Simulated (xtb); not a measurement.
Here is a job for xtb.
```
$ xtb mol.xyz --gfn 2 --uhf 1 --opt vtight --json

# file mol.xyz
6

C      0.12042871     0.90344007    -0.04734478
O      0.16862201     0.21335823     1.17597745
C      0.12683758    -0.57284181    -0.07152013
H     -0.70269735     1.47653293    -0.26760337
H     -0.75227798    -1.03258276    -0.32057674
H      1.09974725    -1.09097356    -0.31777277
```

Give the total energy at the end of the optimisation at the level GFN2-xTB (xtb).

-9.7458 Eh

Give the dipole moment at the level GFN2-xTB.

1.64 D
